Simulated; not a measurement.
Values are calculated unless marked as measured or tabulated.
Rb III, 35 electrons, occupied as [Ar] 3d10 4s2 4p5.

Code: a radial shooting solver on a logarithmic mesh with Libxc functionals. Model: Dirac Kohn-Sham, BLYP, spin-unpolarised, spherical densities, finite nucleus; open shells fill j = l - 1/2 first; Fermi nuclear charge, rms radius 4.2036 fm.

Energy parts (eV):
| part | energy |
|---|---|
| total | -81110.100 |
| kinetic | 83425.033 |
| electron-nucleus | -195153.704 |
| Hartree | 33359.247 |
| exchange-correlation | -2740.677 |

Orbitals (lengths in bohr, moments of r in powers of bohr):
| orbital | occ. | eigenvalue (eV) | <1/r> | small-component weight |
|---|---|---|---|---|
| 1s1/2 | 2 | -15051.22 | 37.88 | 1.81e-02 |
| 2s1/2 | 2 | -2027.511 | 8.502 | 3.61e-03 |
| 2p1/2 | 2 | -1841.135 | 8.474 | 3.61e-03 |
| 2p3/2 | 4 | -1780.303 | 8.162 | 3.51e-03 |
| 3s1/2 | 2 | -317.3955 | 2.823 | 8.97e-04 |
| 3p1/2 | 2 | -250.6378 | 2.712 | 8.46e-04 |
| 3p3/2 | 4 | -241.4913 | 2.637 | 8.20e-04 |
| 3d3/2 | 4 | -124.5974 | 2.403 | 7.03e-04 |
| 3d5/2 | 6 | -123.0435 | 2.384 | 6.96e-04 |
| 4s1/2 | 2 | -50.1640 | 0.9453 | 1.65e-04 |
| 4p1/2 | 2 | -34.1939 | 0.8201 | 1.28e-04 |
| 4p3/2 | 3 | -33.2058 | 0.8016 | 1.24e-04 |

The highest occupied level is 4p3/2 at -33.206 eV. The density falls to 0.001 e/bohr^3 at r = 3.42 bohr. The electron density at the nucleus is 5.496e+04 e/bohr^3.

The run behind this took 0.12 s on one thread (processor not recorded).
